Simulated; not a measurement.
All-electron atom: Nb+ in [Ar] 3d10 4s1 4p6 4d4 5p1 (not the ground configuration).

Calculated with a radial shooting solver on a logarithmic mesh with Libxc functionals: Dirac Kohn-Sham, PBEsol, spin-unpolarised, spherical densities, finite nucleus; open shells are shared between the two j in proportion to 2j + 1; Fermi nuclear charge, rms radius 4.324 fm.

Energy parts (hartree):
| part | energy |
|---|---|
| total | -3815.44091 |
| kinetic | 3948.95354 |
| electron-nucleus | -9196.80956 |
| Hartree | 1548.62049 |
| exchange-correlation | -116.20538 |

Orbitals (lengths in bohr, moments of r in powers of bohr):
[
 {"orbital": "1s1/2", "occ.": "2", "eigenvalue (hartree)": "-691.0034", "<1/r>": "42.38", "small-component weight": "2.23e-02"},
 {"orbital": "2s1/2", "occ.": "2", "eigenvalue (hartree)": "-97.11783", "<1/r>": "9.621", "small-component weight": "4.55e-03"},
 {"orbital": "2p1/2", "occ.": "2", "eigenvalue (hartree)": "-89.19244", "<1/r>": "9.598", "small-component weight": "4.56e-03"},
 {"orbital": "2p3/2", "occ.": "4", "eigenvalue (hartree)": "-85.67561", "<1/r>": "9.162", "small-component weight": "4.41e-03"},
 {"orbital": "3s1/2", "occ.": "2", "eigenvalue (hartree)": "-16.65396", "<1/r>": "3.274", "small-component weight": "1.20e-03"},
 {"orbital": "3p1/2", "occ.": "2", "eigenvalue (hartree)": "-13.66931", "<1/r>": "3.172", "small-component weight": "1.15e-03"},
 {"orbital": "3p3/2", "occ.": "4", "eigenvalue (hartree)": "-13.09906", "<1/r>": "3.067", "small-component weight": "1.11e-03"},
 {"orbital": "3d3/2", "occ.": "4", "eigenvalue (hartree)": "-7.82240", "<1/r>": "2.873", "small-component weight": "9.94e-04"},
 {"orbital": "3d5/2", "occ.": "6", "eigenvalue (hartree)": "-7.71614", "<1/r>": "2.845", "small-component weight": "9.83e-04"},
 {"orbital": "4s1/2", "occ.": "1", "eigenvalue (hartree)": "-2.62161", "<1/r>": "1.192", "small-component weight": "2.69e-04"},
 {"orbital": "4p1/2", "occ.": "2", "eigenvalue (hartree)": "-1.78446", "<1/r>": "1.073", "small-component weight": "2.25e-04"},
 {"orbital": "4p3/2", "occ.": "4", "eigenvalue (hartree)": "-1.70337", "<1/r>": "1.044", "small-component weight": "2.16e-04"},
 {"orbital": "4d3/2", "occ.": "1.6", "eigenvalue (hartree)": "-0.50739", "<1/r>": "0.7317", "small-component weight": "1.15e-04"},
 {"orbital": "4d5/2", "occ.": "2.4", "eigenvalue (hartree)": "-0.49960", "<1/r>": "0.7247", "small-component weight": "1.13e-04"},
 {"orbital": "5s1/2", "occ.": "0", "eigenvalue (hartree)": "-0.42294", "<1/r>": "0.4063", "small-component weight": "4.14e-05"},
 {"orbital": "5p1/2", "occ.": "0.333333", "eigenvalue (hartree)": "-0.27173", "<1/r>": "0.3268", "small-component weight": "2.73e-05"},
 {"orbital": "5p3/2", "occ.": "0.666667", "eigenvalue (hartree)": "-0.26424", "<1/r>": "0.3194", "small-component weight": "2.63e-05"},
 {"orbital": "5d3/2", "occ.": "0", "eigenvalue (hartree)": "-0.10303", "<1/r>": "0.1921", "small-component weight": "1.16e-05"},
 {"orbital": "5d5/2", "occ.": "0", "eigenvalue (hartree)": "-0.10244", "<1/r>": "0.1914", "small-component weight": "1.16e-05"}
]

The highest occupied level is 5p3/2 at -7.190 eV. The configuration is held as typed, so some empty levels lie below it. The electron density at the nucleus is 8.225e+04 e/bohr^3. Summed over all electrons, <r^2> = 50.86 bohr^2, which gives a Langevin (diamagnetic) susceptibility term of -40.3 x 10^-6 cm^3/mol.

The calculation behind this took 0.11 s of wall time on one thread (processor not recorded).
